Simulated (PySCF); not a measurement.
The aim was a calculation of C$_{2}$H$_{13}$NSi$_{3}$ (SMILES C[SiH](C)[SiH2][SiH2]N), singlet, at a GFN2-xTB geometry with CASSCF(4,3)/STO-3G in PySCF.

PySCF was given this input:
```python
from pyscf import gto, scf, mcscf
import numpy

mol = gto.M(
    atom='''
Si    1.743457    0.087582   -0.505476
C     2.773941   -1.203903   -1.455826
C     2.210946   -0.034320    1.337906
Si   -0.540903   -0.249051   -0.754899
Si   -1.890806    0.533154    0.966341
N    -3.593145    0.595731    0.659186
H     2.195771    1.413951   -0.974390
H     3.841897   -1.055391   -1.319197
H     2.569428   -1.154839   -2.521269
H     2.539043   -2.212337   -1.125997
H     3.274069    0.120535    1.497728
H     1.679599    0.709909    1.924434
H     1.959435   -1.009657    1.745903
H    -0.810661   -1.684897   -0.984182
H    -0.979029    0.333344   -2.040942
H    -1.570145    1.920629    1.322694
H    -1.809640   -0.302941    2.169107
H    -4.086018   -0.275561    0.544296
H    -3.925519    1.252869   -0.028495
''',
    basis='sto-3g',
    charge=0,
    spin=0,
    verbose=3,
)

mf = scf.RHF(mol)
mf.kernel()
mc = mcscf.CASSCF(mf, 4, 3)
mc.fix_spin_(ss=0.0)
mc.kernel()
occ = numpy.linalg.eigvalsh(mc.fcisolver.make_rdm1(mc.ci, mc.ncas, mc.nelecas))[::-1]
ss = mc.fcisolver.spin_square(mc.ci, mc.ncas, mc.nelecas)[0]
print('natural occupations', occ.round(4), ' <S^2>', round(ss, 4))
```

Output, abridged:

```
converged SCF energy = -993.008270032207
Traceback (most recent call last):
  File "input.py", line 36, in <module>
  File "site-packages/pyscf/mcscf/mc1step.py", line 870, in kernel
  File "site-packages/pyscf/mcscf/casci.py", line 875, in check_sanity
  File "site-packages/pyscf/mcscf/casci.py", line 825, in ncore
AssertionError
```

Question: Why isn't this the intended calculation, and what should change?

Answer: The numbers of orbitals and electrons are swapped; PySCF takes orbitals first. The run stops with an error: `AssertionError`. Mend: CASSCF(mf, 3, 4).
```diff
 mf.kernel()
-mc = mcscf.CASSCF(mf, 4, 3)
+mc = mcscf.CASSCF(mf, 3, 4)
 mc.fix_spin_(ss=0.0)
```
The mended run converges to -993.01878 Eh.
